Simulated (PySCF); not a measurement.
Cost of excited-state runs on `C#C[Si@@H](N)P[SiH3]`, C₂H₈NPSi₂

Geometry:
```json
{"atom": "C1", "x (Å)": "-1.674", "y (Å)": "2.128", "z (Å)": "-0.383"}
{"atom": "C2", "x (Å)": "-1.421", "y (Å)": "1.120", "z (Å)": "0.221"}
{"atom": "Si3", "x (Å)": "-0.939", "y (Å)": "-0.391", "z (Å)": "1.185"}
{"atom": "N4", "x (Å)": "-1.308", "y (Å)": "-1.728", "z (Å)": "0.165"}
{"atom": "P5", "x (Å)": "1.258", "y (Å)": "-0.570", "z (Å)": "1.604"}
{"atom": "Si6", "x (Å)": "2.179", "y (Å)": "0.059", "z (Å)": "-0.324"}
{"atom": "H7", "x (Å)": "-1.912", "y (Å)": "3.002", "z (Å)": "-0.919"}
{"atom": "H8", "x (Å)": "-1.627", "y (Å)": "-0.315", "z (Å)": "2.488"}
{"atom": "H9", "x (Å)": "-2.256", "y (Å)": "-1.862", "z (Å)": "-0.148"}
{"atom": "H10", "x (Å)": "-0.866", "y (Å)": "-2.615", "z (Å)": "0.343"}
{"atom": "H11", "x (Å)": "1.348", "y (Å)": "0.665", "z (Å)": "2.211"}
{"atom": "H12", "x (Å)": "1.527", "y (Å)": "1.211", "z (Å)": "-0.948"}
{"atom": "H13", "x (Å)": "2.117", "y (Å)": "-1.099", "z (Å)": "-1.215"}
{"atom": "H14", "x (Å)": "3.572", "y (Å)": "0.394", "z (Å)": "-0.021"}
```

PySCF with density fitting, on 1 thread of an Arm Neoverse V1, shared host. Command: `OMP_NUM_THREADS=1 python excited_run.py task.json out`

Q: How long does this run take, and how much memory?
- circular dichroism and optical rotation, PBE0/aug-cc-pVDZ; 8 states

A: 
| run | level | basis functions | wall time | peak memory (GiB) |
| --- | --- | --- | --- | --- |
| circular dichroism and optical rotation | PBE0/aug-cc-pVDZ | 222 | 100 s | 0.87 |

Times from a shared host are rough.
